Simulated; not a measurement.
CaCl, doublet, at a GFN2-xTB geometry (such geometries of metal compounds can be far from the true shape) (the spin is typed, not shown lowest). Base run: SVWN5/def2-SV(P).

The input:
Input:
```yaml
crystal:
  periodic: [false, false, false]
  atoms:
    - {symbol: Ca, position_ang: [-0.00000000, -0.00000000, -1.08674836]}
    - {symbol: Cl, position_ang: [0.00000000, 0.00000000, 1.27852748]}
basis:
  gaussian:
    orbitals: def2-SV_P_.json
hamiltonian:
  xc: {name: SVWN5}
magnetization: {spin_polarized: true, initial_magnetization: 1}
```
The basis file holds def2-SV(P) in the JSON format of the Basis Set Exchange.

Each row names what was changed in the base input (with any setting that the change needs).

| change | ΔE vs base (kcal/mol) | <S^2> |
|---|---|---|
| base | 0.000 | 0.750 |
| charge = 0; multiplicity = 4 | 165.9 | 3.751 |
| charge = 1; multiplicity = 3; reference = restricted open-shell | 253.9 | 2.000 |
| charge = 1; multiplicity = 1 | 138.3 | 0.000 |
| charge = 0; multiplicity = 6 | 408.1 | 8.751 |
| charge = 0; multiplicity = 4; reference = restricted open-shell | 166.2 | 3.750 |
| reference = restricted open-shell | 0.044 | 0.750 |
| charge = 1; multiplicity = 3 | 253.6 | 2.001 |
| charge = 2; multiplicity = 2 | 511.5 | 0.751 |
| charge = -1; multiplicity = 1 | -23.53 | 0.000 |

All states are at the same geometry, so the differences are vertical. Another spin state of an ion may lie lower. Anions depend strongly on diffuse functions, and one that lies above the neutral species isn't bound at this level. A row whose <S^2> is well above S(S+1) is a mixture of spin states.
